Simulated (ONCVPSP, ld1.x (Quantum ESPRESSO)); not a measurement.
# Pseudopotentials across the periodic table

Generated with ld1.x 7.5 (TM, RRKJ, ultrasoft, PAW), atompaw 4.2 or ONCVPSP 4.0.1. The cutoff is in Ry: for ld1.x and atompaw files where the sum of valence levels is converged to 10 mRy in a Bessel basis, for ONCV files where the hardest occupied wave has 1 mHa per electron of residual kinetic energy. The error is the largest all-electron minus pseudo excitation energy over each file’s own test configurations (ionisations up to +4, promotions, holes and added fractions of an electron), all of which were solved. The labels leave out finer settings (local radius, basis sizes, second energies), which also bear on the numbers. Spin-polarised tests are not counted. The rows are a selection from randomly drawn settings: files with unsolved tests, undetermined cutoffs or missed reference levels are left out.

A true bound ghost makes a file unfit for plane-wave use even where its test errors are small: the radial tests pick states by their node count and pass the ghost by.

```tsv
element	potential	cutoff (Ry)	largest error (meV)	bound ghosts
Mn	ONCV, LDA (Perdew-Wang 92), fully relativistic, rc 1.60/1.10/1.25 (spd), local smoothed, core correction yes, reference 3s2 3p6 3d5 4s1, qcut 9.2/13.5/13.9, projectors 2/2/2	132	+6.9	none
Ge	TM, LDA (PZ), scalar-relativistic, rc 1.75/1.60/1.35 (spd), local s, core correction no, reference 4s2 4p0.5	30	+64	p, d
I	ONCV, PBE, scalar-relativistic, rc 1.30/1.25/1.05 (spd), local smoothed, core correction yes, reference 4s2 4p6 4d10 5s2 5p5, qcut 12.2/13.8/16.8, projectors 2/2/1	116	-14	none
Lu	ONCV, PBEsol, fully relativistic, rc 2.15/2.70/2.75/0.85 (spdf), local smoothed, core correction yes, reference 4f14 5s2 5p6 5d1 6s1.5 6p0.5, qcut 5.8/4.4/5.9/17.3, projectors 2/2/2/2	299	-3.9	s, p3/2, d5/2, p1/2, d3/2
Bi	ONCV, BLYP, scalar-relativistic, rc 1.80/2.45/2.65 (spd), local smoothed, core correction yes, reference 6s2 6p3, qcut 3.1/4/3.5, projectors 2/2/2	37	-735	none
Po	ONCV, PBE, fully relativistic, rc 1.15/1.35/1.80 (spd), local smoothed, core correction yes, reference 5s2 5p6 5d10 6s2 6p2, qcut 9.1/9.2/10.2, projectors 2/2/2	115	-16	none
Fr	ONCV, PBE, scalar-relativistic, rc 2.05/3.20/2.45/3.35 (spdf), local smoothed, core correction yes, reference 6s2 6p6, qcut 2.5/3.8/4.2/3.7, projectors 2/3/1/3	78	-7.8	none
```

(1) Fill in the row for Sr: ONCV, PBE, scalar-relativistic, rc 2.00/2.15/1.95 (spd), local d, core correction yes, reference 4s2 4p6 5s2, qcut 4.6/5.8/5.1, projectors 2/3/0.

(2) Fill in the row for Si: ONCV, PBE, scalar-relativistic, rc 0.95/0.94/1.00 (spd), local smoothed, core correction no, reference 2s2 2p6 3s2 3p0.5, qcut 9.7/17.4/8.3, projectors 2/2/2.

(3) Fill in the row for Be: ONCV, PBE, non-relativistic, rc 0.85/0.75/0.90 (spd), local smoothed, core correction no, reference 1s2 2s1.5, qcut 13.8/12.7/9, projectors 2/2/2.

Results:

(1) cutoff 19 Ry, largest error -2.6 meV, bound ghosts: none.

(2) cutoff 225 Ry, largest error +5.6 meV, bound ghosts: none.

(3) cutoff 141 Ry, largest error +1461 meV, bound ghosts: none.

Cost: 10 timed runs behind this took 2.7 to 9.7 s of wall time each (median 4.8 s), on one thread (processor not recorded).
